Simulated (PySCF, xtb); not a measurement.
trans-dichloroethylene cation (C₂H₂Cl₂), SMILES Cl/C=C/Cl (connectivity only; charge and spin as stated), charge +1, multiplicity 2.

Harmonic wavenumbers (cm⁻¹) from xtb with GFN2-xTB at its own minimum, in rising order: 166, 232, 343, 777, 827, 866, 870, 1149, 1207, 1377, 2986, 2994.

**Question.** What does r2SCAN-D4/def2-SVP run with PySCF 2.14.0 give at its own minimum? (An estimate is asked for; the answer gives what the named calculation found.)

**Answer.** 166, 250, 369, 832, 855, 948, 961, 1240, 1261, 1464, 3179, 3181. Paired by order, the mean absolute difference is 76 cm⁻¹ and the zero-point energies are 19.7 and 21.0 kcal/mol.
